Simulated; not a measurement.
Trend from Cr+ to Sg+: ionisation energy by Delta-SCF between NIST ground configurations, and size. All-electron calculation, scalar-relativistic Kohn-Sham, BLYP, spin-unpolarised, spherical densities, finite nucleus; Fermi nuclear charge, rms radius of each element as measured or else 0.836 A^(1/3) + 0.57 fm. Program: a radial shooting solver on a logarithmic mesh with Libxc functionals.

species,configuration,configuration of the ion,IE (eV),NIST (eV),kind,r at 0.001 e/bohr^3 (bohr)
Cr+,[Ar] 3d5,[Ar] 3d4,16.088,16.486,exp.,3.65
Mo+,[Kr] 4d5,[Kr] 4d4,15.402,16.2,semi-emp.,4.03
W+,[Xe] 4f14 5d4 6s1,[Xe] 4f14 5d4,15.746,16.4,semi-emp.,4.33
Sg+,[Rn] 5f14 6d3 7s2,[Rn] 5f14 6d3 7s1,17.871,17.1,semi-emp.,4.46

Reference values: NIST Atomic Spectra Database (exp. = measured, semi-emp. = semi-empirical, theory = theoretical value adopted there). Spin polarisation and multiplet splitting are left out, so open shells lie too high by an amount that depends on their filling. Spin-orbit splitting is averaged out at the scalar-relativistic level.

Beside tabulated values, note that spin-unpolarised runs miss the spin-polarisation part of the exchange energy of open shells, and scalar-relativistic runs lack spin-orbit coupling.

Timing: 8 timed runs behind this took 0.09 to 0.21 s of wall time each (median 0.15 s), on one thread (processor not recorded).
